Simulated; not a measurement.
The numbers below are computed, except where a source is named.
O4+, 4 electrons, occupied as [He] 2s1.5 3s0.5 (fractional occupations, a model configuration). Level of theory: Dirac Kohn-Sham, PBEsol, spin-unpolarised, spherical densities, finite nucleus; Fermi nuclear charge, rms radius 2.6991 fm (a radial shooting solver on a logarithmic mesh with Libxc functionals).

Normalised radial functions P(r) = r R(r) (large component), r in bohr:

| r | 1s1/2 | 2s1/2 |
|---|---|---|
| 0.01374 | 0.5337 | 0.1562 |
| 0.01537 | 0.5892 | 0.1724 |
| 0.0172 | 0.6493 | 0.1899 |
| 0.01923 | 0.7144 | 0.2088 |
| 0.02169 | 0.7898 | 0.2307 |
| 0.02426 | 0.8653 | 0.2525 |
| 0.02713 | 0.9457 | 0.2757 |
| 0.03035 | 1.0309 | 0.3001 |
| 0.03394 | 1.1203 | 0.3256 |
| 0.03796 | 1.2134 | 0.3519 |
| 0.04246 | 1.3094 | 0.3786 |
| 0.0475 | 1.4071 | 0.4054 |
| 0.05312 | 1.5050 | 0.4317 |
| 0.05942 | 1.6014 | 0.4567 |
| 0.06646 | 1.6942 | 0.4795 |
| 0.07434 | 1.7809 | 0.4991 |
| 0.08315 | 1.8586 | 0.5142 |
| 0.093 | 1.9244 | 0.5235 |
| 0.104 | 1.9749 | 0.5252 |
| 0.1164 | 2.0069 | 0.5178 |
| 0.1301 | 2.0172 | 0.4994 |
| 0.1456 | 2.0030 | 0.4681 |
| 0.1628 | 1.9622 | 0.4223 |
| 0.1821 | 1.8935 | 0.3604 |
| 0.2037 | 1.7968 | 0.2813 |
| 0.2297 | 1.6638 | 0.1771 |
| 0.2569 | 1.5155 | 0.0621 |
| 0.2873 | 1.3487 | -0.0687 |
| 0.3214 | 1.1697 | -0.2124 |
| 0.3595 | 0.9857 | -0.3650 |
| 0.4021 | 0.8045 | -0.5208 |
| 0.4497 | 0.6337 | -0.6732 |
| 0.503 | 0.4800 | -0.8147 |
| 0.5626 | 0.3483 | -0.9368 |
| 0.6293 | 0.2407 | -1.0307 |
| 0.7039 | 0.1576 | -1.0885 |
| 0.7873 | 0.0970 | -1.1045 |
| 0.8806 | 0.0558 | -1.0764 |
| 0.985 | 0.0297 | -1.0059 |
| 1.102 | 0.0146 | -0.8996 |
| 1.232 | 0.0065 | -0.7679 |
| 1.378 | 0.0026 | -0.6236 |
| 1.542 | 0.0009 | -0.4799 |
| 1.724 | 0.0003 | -0.3484 |
| 1.929 | 0.0001 | -0.2377 |
| 2.157 | 0.0000 | -0.1514 |
| 2.432 | 0.0000 | -0.0855 |
| 2.721 | 0.0000 | -0.0458 |
| 3.043 | 0.0000 | -0.0222 |
| 3.404 | 0.0000 | -0.0096 |
| 3.807 | 0.0000 | -0.0037 |
| 4.258 | 0.0000 | -0.0012 |
| 4.763 | 0.0000 | -0.0004 |
| 5.327 | 0.0000 | -0.0001 |
| 5.959 | 0.0000 | 0.0000 |
| 6.665 | 0.0000 | 0.0000 |
| 7.455 | 0.0000 | 0.0000 |

1s1/2: eigenvalue -627.94 eV, 0 radial nodes, <r> = 0.199 bohr, 90 % of the charge inside 0.356 bohr. 2s1/2: eigenvalue -107.52 eV, 1 radial node at r = 0.271 bohr, <r> = 0.918 bohr, 90 % of the charge inside 1.41 bohr.

Timing: the run behind this needed 0.02 s on one thread (processor not recorded).
